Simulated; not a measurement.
H₄O₃SiTe, SMILES `O[Si](O)(O)[TeH]`. Charge 0, multiplicity 1. Te: def2 effective core potential.

Z-matrix (Å, degrees):
```
Si
O 1 1.628
O 1 1.636 2 116.2
O 1 1.622 2 103.3 3 -117.3
Te 1 2.509 2 106.6 3 120.3
H 2 0.958 1 117.3 3 -73.2
H 3 0.959 1 117.1 2 82.6
H 4 0.958 1 117.0 2 167.6
H 5 1.657 1 91.6 2 -154.9
```

**Question.** List the harmonic frequencies (cm⁻¹, unscaled) at PBE0-D4/def2-TZVP. (Estimate.)

**Answer.** The calculation gave: 98, 105, 168, 193, 220, 250, 313, 327, 351, 441, 556, 793, 816, 827, 859, 979, 1006, 2153, 3921, 3933, 3934.

**Question.** Is this a minimum?

**Answer.** Yes, all 21 modes are real.

**Question.** Give the ideal-gas thermochemistry at 298.15 K and 1 bar (rigid rotor, harmonic oscillator; point group C1, symmetry number 1).

**Answer.** Zero-point energy 133.1 kJ/mol; H(298) − E = 157.8 kJ/mol; entropy 384.4 J/(mol·K), of which translation 175.4, rotation 119.9, vibration 89.1; G(298) − E = 43.2 kJ/mol. Modes under 100 cm⁻¹ are hindered rotations or soft bends, so the harmonic entropy is rough.

Wall-clock times of runs on this molecule (9 atoms): PBE0-D4/def2-TZVP relaxation, 97 s; PBE0-D4/def2-TZVP vibrational analysis, 2.9 min. They ran on 4 threads (processor not recorded). The program was a development build.
